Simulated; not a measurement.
Fractional charge and spin in the 6s shell of mendelevium: the spin-up occupation runs from 0 to 1 and the spin-down occupation from 0 to 1; the fullest corner is Md2+, [Xe] 4f14 5d10 5f(up 6.5, down 6.5) 6p6 6s(up 1, down 1). Method: scalar-relativistic Kohn-Sham, SCAN, spin-polarised, spherical densities, finite nucleus; meta-GGA in the generalised Kohn-Sham scheme; Fermi nuclear charge, rms radius of each element as measured or else 0.836 A^(1/3) + 0.57 fm; computed with a radial shooting solver on a logarithmic mesh with Libxc functionals. Energy (eV) minus the two flat planes that join the four corners (they meet along the diagonal where the two added fractions sum to one electron); zero is where a piecewise linear energy would lie.

down \ up       0     0.5       1
0           0.000  -2.061   0.000
0.5        -2.061  -0.258  -1.980
1           0.000  -1.980   0.000

Corners above the fullest one (they belong to Md3+ and the next ion): (up 1, down 0) 83.888 eV, (up 0, down 1) 83.888 eV, (up 0, down 0) 182.93 eV. With half an added electron in each spin the energy lies -0.258 eV from the planes, and with half an added electron in spin up alone -2.061 eV. The planes are only a guide here: the flat-plane condition holds for ground states with one frontier orbital, while this shell lies below other occupied shells, so the corners above the fullest one are inner-hole states and not the ground states of those ions.

Run times: 6 timed runs behind this took 0.28 to 0.31 s of wall time each (median 0.3 s), on one thread (processor not recorded).
